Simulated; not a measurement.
Reactions of CH5AlBClO, SMILES `B[CH2][Al]([OH])[Cl]`.

Computed with an electronic-structure code on PBE0-D4/def2-TZVP structures; ΔE is electronic, products minus reactants. CCSD(T)/CBS adds triple-zeta CCSD(T) − MP2 to the extrapolated MP2 energy (def2 sets, frozen cores). This one scheme is used for every species. DFT in def2-TZVPP. Elements past krypton have def2 core potentials. For Br, Sn outer-core shells are correlated without core-valence functions, which leaves a few kJ/mol of doubt a bond. Scalar relativity is left out up to krypton. One conformer a species, not always the lowest.

```
                                                                     reaction  MP2/CBS(def2) (kJ/mol)  CCSD/CBS(def2) (kJ/mol)  r2SCAN-D4 (kJ/mol)  CCSD(T)/CBS(def2) (kJ/mol)
                         `B[CH2][Al]([OH])[Cl]` + H₂ → `[OH][AlH][Cl]` + `BC`                      27                       14                  26                          21
`B[CH2][Al]([OH])[Cl]` + `[Br][SnH3]` → `[OH][Al]([Cl])[Br]` + `B[CH2][SnH3]`                     -30                      -24                 -19                         -26
                  `B[CH2][Al]([OH])[Cl]` + H₂O → `O[CH2][Al]([OH])[Cl]` + BH₃                     182                      170                 174                         173
                 `B[CH2][Al]([OH])[Cl]` + CH₃OH → `C[O][Al]([OH])[Cl]` + `BC`                     -89                      -92                 -87                         -88
                                    `B[CH2][Al]([OH])[Cl]` → `BC[O][AlH][Cl]`                     156                      143                 146                         146
                    `B[CH2][Al]([OH])[Cl]` + H–F → `[OH][Al]([F])[Cl]` + `BC`                    -133                     -139                -136                        -134
                   `B[CH2][Al]([OH])[Cl]` + H₂S → `[OH][Al]([SH])[Cl]` + `BC`                     -72                      -73                 -70                         -70
                   `B[CH2][Al]([OH])[Cl]` + H₂O → `[OH][Al]([OH])[Cl]` + `BC`                     -89                      -93                 -91                         -88
                   `B[CH2][Al]([OH])[Cl]` + HBr → `[OH][Al]([Cl])[Br]` + `BC`                    -119                     -120                -113                        -116
      `B[CH2][Al]([OH])[Cl]` + `COB(C)O` → `BB(C)OC` + `O[CH2][Al]([OH])[Cl]`                     338                      323                 327                         325
```

Largest T1 diagnostic: 0.013, for `BB(C)OC`.

Wall-clock times of runs on species here (2 to 13 atoms): PBE0-D4/def2-TZVPP single point (21 runs), 0.05 to 6 s each on 2 to 4 threads; r2SCAN-D4/def2-TZVPP single point (21 runs), 0.2 to 10 s each on 2 to 4 threads; CCSD(T)/def2-TZVPP single point (21 runs), 0.1 s to 4.8 min each on 2 to 4 threads, plus one NVIDIA H100 GPU for 2 of the runs; PBE0-D4/def2-TZVP relaxation (21 runs), 0.15 to 99 s each on 2 to 4 threads; PBE0-D4/def2-TZVP vibrational analysis (18 runs), 0.15 s to 2.7 min each on 2 to 4 threads. They ran on various AMD EPYC, Arm Neoverse and Intel Xeon processors (where recorded). Some hosts and some GPUs were shared with other jobs. The program was a development build.
